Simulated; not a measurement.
`FC(F)(F)C1=CC(C(F)(F)F)=[O+][Zn-]([Cl])[O]1` + `CSB(C)O` → `C[S][Zn][Cl]` + `C[B-]1(O)OC(C(F)(F)F)=CC(C(F)(F)F)=[O+]1`  (redistribution)

Program: an electronic-structure code. Geometries: PBE0-D4/def2-TZVP. ΔE: electronic, gas phase. CCSD(T)/CBS is the MP2 limit (def2-TZVPP, def2-QZVPP) plus CCSD(T) − MP2 in def2-TZVPP, frozen cores. DFT in def2-TZVPP. Scalar relativity is left out up to krypton. Each species was taken in one conformer, which may not be the lowest.

`FC(F)(F)C1=CC(C(F)(F)F)=[O+][Zn-]([Cl])[O]1`:

```xyz
16

F    -1.718    2.961   -0.406
C    -0.868    2.225   -1.116
F    -1.541    1.661   -2.117
F     0.054    3.029   -1.637
C    -0.194    1.185   -0.204
C    -0.341   -0.166   -0.504
C     0.240   -1.162    0.274
C     0.030   -2.633   -0.126
F     1.206   -3.205   -0.364
F    -0.722   -2.759   -1.218
F    -0.566   -3.288    0.866
O     0.945   -1.029    1.305
Zn    1.410    0.687    2.091
Cl    2.546    1.239    3.773
O     0.440    1.703    0.748
H    -0.922   -0.449   -1.365
```

`CSB(C)O`:

Z-matrix (Å, degrees):
```
C
S 1 1.806
H 1 1.089 2 111.0
H 1 1.089 2 111.0 3 -122.5
H 1 1.089 2 107.0 3 118.7
B 2 1.818 1 103.9 3 61.9
O 6 1.363 2 117.6 1 -179.9
C 6 1.565 2 123.6 1 0.2
H 7 0.961 6 114.5 2 -0.0
H 8 1.091 6 111.0 2 -179.2
H 8 1.094 6 111.6 2 -58.3
H 8 1.094 6 111.3 2 60.2
```

`C[S][Zn][Cl]`:

Cartesian coordinates in Å:
```
C 0.120 -1.080 0.511
S -0.658 -0.519 -1.041
Zn -0.304 1.602 -0.983
Cl 0.033 3.673 -0.940
H 1.189 -0.875 0.525
H -0.025 -2.160 0.543
H -0.357 -0.641 1.385
```

`C[B-]1(O)OC(C(F)(F)F)=CC(C(F)(F)F)=[O+]1`:

```xyz
21

C    -0.074   -2.468    0.201
B     0.516   -1.213    0.957
O     1.238   -1.461    2.110
O    -0.666   -0.201    1.278
C    -1.054    0.659    0.445
C    -2.339    1.386    0.852
F    -2.120    2.106    1.949
F    -2.757    2.205   -0.111
F    -3.302    0.510    1.104
C    -0.375    1.009   -0.711
C     0.909    0.497   -0.819
C     1.884    1.037   -1.868
F     2.401    0.039   -2.572
F     2.874    1.692   -1.267
F     1.278    1.873   -2.708
O     1.405   -0.372   -0.056
H    -0.634   -2.207   -0.702
H     0.732   -3.146   -0.092
H    -0.747   -3.024    0.860
H     1.581   -0.677    2.542
H    -0.751    1.755   -1.391
```

CCSD(T)/CBS gives +20.6 kJ/mol.

(1) Another level gave +12.1 kJ/mol. Which?
A. r2SCAN/def2-TZVPP
B. revPBE/def2-TZVPP
C. BHLYP/def2-TZVPP
D. HF/def2-TZVPP

Largest T1 diagnostic among the species: 0.015.

## Answers

(1) B. revPBE 12.1, BHLYP 23.8, HF/def2-TZVPP 41.4, r2SCAN 16.3 kJ/mol.

From PBE to PBE0 (25 % exact exchange), in def2-TZVPP and without D4, ΔE moves by +4.0 kJ/mol. Leaving LDA and LC-ωPBE aside and taking each functional with its dispersion term where it has one, the values, not all of them listed here, spread over 15.8 kJ/mol, from PBE-D4 to BHLYP-D4. LDA lies −13.0 kJ/mol from PBE without D4. At CCSD(T), def2-SVP lies +29.5 kJ/mol from the extrapolated value and def2-TZVPP −1.7 kJ/mol.

CCSD(T)/CBS has its own doubt, a few kJ/mol, so smaller differences from it don't rank the levels.

Wall-clock times of runs on species here (7 to 21 atoms): PBE0-D4/def2-TZVPP single point (4 runs), 2 to 3.4 s each on 4 to 11 threads, plus one NVIDIA H100 GPU for 2 of the runs; LC-wPBE/def2-TZVPP single point (4 runs), 1.7 to 3.1 s each on 4 to 11 threads, plus one NVIDIA H100 GPU for 2 of the runs; PBE-D4/def2-TZVPP single point (4 runs), 1.4 to 2.9 s each on 4 to 11 threads, plus one NVIDIA H100 GPU for 2 of the runs; MP2/def2-QZVPP single point (2 runs), 7 to 34 s each on 4 to 11 threads, plus one NVIDIA H100 GPU for one of the runs; PBE0-D4/def2-TZVP relaxation (4 runs), 19 to 47 s each on 4 to 11 threads, plus one NVIDIA H100 GPU for 2 of the runs; CCSD(T)/def2-TZVPP single point (2 runs), 1.9 to 3.4 min each on 4 to 11 threads, plus one NVIDIA H100 GPU for one of the runs. They ran on various AMD EPYC, Arm Neoverse and Intel Xeon processors (where recorded). Some hosts were shared, so the times are rough. The program was a development build.
